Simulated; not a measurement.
Compare A (`BC([SiH3])S[SiH3]`) with its isomer B (`BC[SiH2]S[SiH3]`).

Isolated molecules relaxed with PBE0-D4/def2-TZVP; ΔE leaves out vibrations. CCSD(T)/CBS adds triple-zeta CCSD(T) − MP2 to the extrapolated MP2 energy (def2 sets, frozen cores). DFT in def2-TZVPP. One conformer a species, not always the lowest.

(1) Which is lower in electronic energy at CCSD(T)/CBS, and by how much? (Best estimate.)

(2) Give E(B) − E(A) in kcal/mol with ωB97M-V, PBE-D4, r2SCAN-D4, PBE0-D4, CCSD/def2-TZVPP, HF/def2-TZVPP, MP2/def2-TZVPP. (Best estimate.)

Largest T1 diagnostic: 0.013.

## Answers

(1) The program gave: B, by 30.0 kcal/mol.

(2) The program gave: ωB97M-V -30.5, PBE-D4 -29.4, r2SCAN-D4 -31.0, PBE0-D4 -30.6, CCSD/def2-TZVPP -29.8, HF/def2-TZVPP -29.5, MP2/def2-TZVPP -30.9. None reverses the order clearly.

From PBE to PBE0 (25 % exact exchange), in def2-TZVPP and without D4, E(B) − E(A) moves by −1.3 kcal/mol.

Wall times of runs on species here (14 atoms): PBE-D4/def2-TZVPP single point (2 runs), 4.3 to 4.5 s each; CCSD(T)/def2-TZVPP single point (2 runs), 17 min each. They ran on 4 threads of Arm Neoverse V1. The hosts were shared, so the times are rough. The program was a development build.
